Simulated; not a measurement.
Consider the ligand exchange at a Ge–Se bond: `O=C[Se][GeH3]` + `OC(F)(F)F` → `FC(F)(F)[O][GeH3]` + `O=C[SeH]`.

Program: an electronic-structure code. Geometries: PBE0-D4/def2-TZVP. ΔE: electronic, gas phase. CCSD(T)/CBS is the MP2 limit (def2-TZVPP, def2-QZVPP) plus CCSD(T) − MP2 in def2-TZVPP, frozen cores. Functionals use def2-TZVPP. B3LYP here is the variant with VWN-RPA as its local correlation; programs differ in this. For Ge, Se outer-core shells are correlated without core-valence functions, which leaves a few kJ/mol of doubt a bond. Scalar relativity is left out up to krypton. Each species was taken in one conformer, which may not be the lowest.

`O=C[Se][GeH3]`:

Cartesian coordinates in Å:
```
O 1.203 -1.123 -0.915
C 0.825 -0.192 -1.561
Se -0.403 1.153 -0.951
Ge -0.643 0.166 1.191
H 1.149 -0.004 -2.600
H 0.720 0.146 1.887
H -1.227 -1.239 1.030
H -1.624 1.094 1.919
```

`OC(F)(F)F`:

```xyz
6

O     0.257   -0.558   -0.901
C     0.091    0.050    0.282
F     0.115    1.386    0.174
F     1.068   -0.324    1.086
F    -1.079   -0.265    0.855
H    -0.452   -0.289   -1.496
```

`FC(F)(F)[O][GeH3]`:

Z-matrix (Å, degrees):
```
C
F 1 1.351
F 1 1.345 2 106.0
F 1 1.329 2 107.5 3 114.7
O 1 1.319 2 112.6 3 -123.6
Ge 5 1.819 1 122.0 2 45.7
H 6 1.530 5 107.1 1 -79.4
H 6 1.530 5 107.7 1 42.2
H 6 1.527 5 101.7 1 161.8
```

`O=C[SeH]`:

```xyz
5

O    -0.922   -1.293    0.802
C    -0.166   -0.455    0.426
Se   -0.463    0.586   -1.169
H     0.772   -0.190    0.946
H     0.779    1.352   -1.006
```

Q: Is it downhill or uphill in electronic energy at CCSD(T)/CBS, and by how much? (An estimate is asked.)

A: the program gave: Uphill: ΔE = +35.7 kJ/mol.

Q: What do these levels give: B3LYP-D4, B2PLYP, B3LYP, CCSD/def2-TZVPP, SCS-MP2/def2-QZVPP, HF/CBS(def2)? (An estimate is asked.)

A: the program gave: B3LYP-D4 30.4, B2PLYP 29.6, B3LYP 27.7, CCSD/def2-TZVPP 29.6, SCS-MP2/def2-QZVPP 30.0, HF/CBS(def2) 19.5 kJ/mol.

Largest T1 diagnostic among the species: 0.015.

In def2-TZVPP, CCSD(T) changes the Hartree–Fock value by +9.7 kJ/mol (the triples alone add +2.0 kJ/mol) and MP2 changes it by +14.2 kJ/mol.

Wall-clock times of runs on species here (5 to 9 atoms): PBE0-D4/def2-TZVPP single point (4 runs), 1.6 to 3.6 s each; B3LYP-D4/def2-TZVPP single point (4 runs), 2.4 to 5.5 s each; MP2/def2-QZVPP single point (4 runs), 11 to 28 s each; PBE0-D4/def2-TZVP relaxation (4 runs), 16 to 54 s each; PBE0-D4/def2-TZVP vibrational analysis (3 runs), 60 s to 3.1 min each; CCSD(T)/def2-TZVPP single point (4 runs), 26 s to 6.7 min each. They ran on 2 to 4 threads of various Arm Neoverse processors (where recorded). Some hosts were shared, so the times are rough. The program was a development build.
